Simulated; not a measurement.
`C[CH2][Al]([Cl])[Cl]` + H₂O → `C[CH2][Al]([OH])[Cl]` + HCl  (formal hydrolysis of the Al–Cl bond)

Isolated molecules relaxed with PBE0-D4/def2-TZVP; ΔE leaves out vibrations. CCSD(T)/CBS adds triple-zeta CCSD(T) − MP2 to the extrapolated MP2 energy (def2 sets, frozen cores). This one scheme is used for every species. Functionals use def2-TZVPP. B3LYP here is the variant with VWN-RPA as its local correlation; programs differ in this. HSE06 is defined as in plane-wave codes. Each species was taken in one conformer, which may not be the lowest.

`C[CH2][Al]([Cl])[Cl]`:

Z-matrix (Å, degrees):
```
C
C 1 1.527
H 1 1.092 2 111.7
H 1 1.093 2 111.5 3 -120.2
H 1 1.092 2 111.7 3 119.5
Al 2 1.939 1 115.9 3 -60.0
H 2 1.097 1 110.9 3 62.2
H 2 1.097 1 110.9 3 177.9
Cl 6 2.091 2 121.4 1 179.7
Cl 6 2.092 2 121.8 1 -0.3
```

H₂O:

Cartesian coordinates in Å:
```
O -0.014 -0.162 -0.354
H 0.748 -0.087 0.224
H -0.734 0.249 0.130
```

`C[CH2][Al]([OH])[Cl]`:

```xyz
11

C     1.183   -1.201    0.090
C     0.747    0.250   -0.110
Al   -1.160    0.593    0.010
O    -1.758    2.159   -0.203
Cl   -2.534   -0.954    0.403
H     0.732   -1.865   -0.650
H     0.889   -1.580    1.072
H     2.268   -1.310    0.009
H     1.081    0.623   -1.086
H     1.239    0.905    0.619
H    -2.687    2.380   -0.154
```

HCl:

Cartesian coordinates in Å:
```
Cl 0.110 0.629 0.036
H -0.110 -0.629 -0.036
```

Q: Is it downhill or uphill in electronic energy at CCSD(T)/CBS, and by how much? (Best estimate.)

A: The calculation gave: Uphill: ΔE = +0.28 eV.

Q: What do these levels give: BLYP-D4, ωB97M-V, B2PLYP, B3LYP, r2SCANh, HSE06, CAM-B3LYP, CCSD/def2-SVP, SCS-MP2/def2-TZVPP, CCSD/def2-TZVPP, CCSD(T)/def2-TZVPP, MP2/CBS(def2)? (An estimate is asked.)

A: the program gave: BLYP-D4 0.20, ωB97M-V 0.25, B2PLYP 0.21, B3LYP 0.20, r2SCANh 0.26, HSE06 0.29, CAM-B3LYP 0.17, CCSD/def2-SVP 0.23, SCS-MP2/def2-TZVPP 0.22, CCSD/def2-TZVPP 0.22, CCSD(T)/def2-TZVPP 0.22, MP2/CBS(def2) 0.30 eV.

Q: What do rigid-rotor, harmonic-oscillator terms from PBE0-D4/def2-TZVP frequencies (298.15 K, 1 bar) make of the CCSD(T)/CBS value? (An estimate is asked.)

A: The calculation gave: ΔZPE = -0.07 eV, ΔH = +0.21 eV, ΔS = -5 J/(mol·K), ΔG = +0.22 eV. Modes under 50 cm⁻¹ make the entropy rough.

Largest T1 diagnostic among the species: 0.010.

From BLYP to BHLYP (50 % exact exchange), in def2-TZVPP and without D4, ΔE moves by +0.05 eV. At CCSD(T), def2-SVP lies −0.05 eV from the extrapolated value and def2-TZVPP −0.06 eV. Leaving LDA and LC-ωPBE aside and taking each functional with its dispersion term where it has one, the values, not all of them listed here, spread over 0.12 eV, from CAM-B3LYP-D4 to HSE06-D4. LDA lies −0.05 eV from PBE without D4.

Wall times of runs on species here (2 to 11 atoms): BLYP-D4/def2-TZVPP single point (4 runs), 0.2 to 2.7 s each; CCSD(T)/def2-SVP single point (4 runs), 0.1 to 4.3 s each; B3LYP-D4/def2-TZVPP single point (4 runs), 0.25 to 6.5 s each; B97M-V/def2-TZVPP single point (4 runs), 0.55 to 9 s each; PBE0-D4/def2-TZVP relaxation (4 runs), 0.65 to 62 s each; PBE0-D4/def2-TZVP vibrational analysis (4 runs), 0.8 s to 3.2 min each. They ran on 2 to 4 threads of Arm Neoverse V2 or Intel Xeon Platinum 8259CL (where recorded). Some hosts were shared with other jobs. The program was a development build.
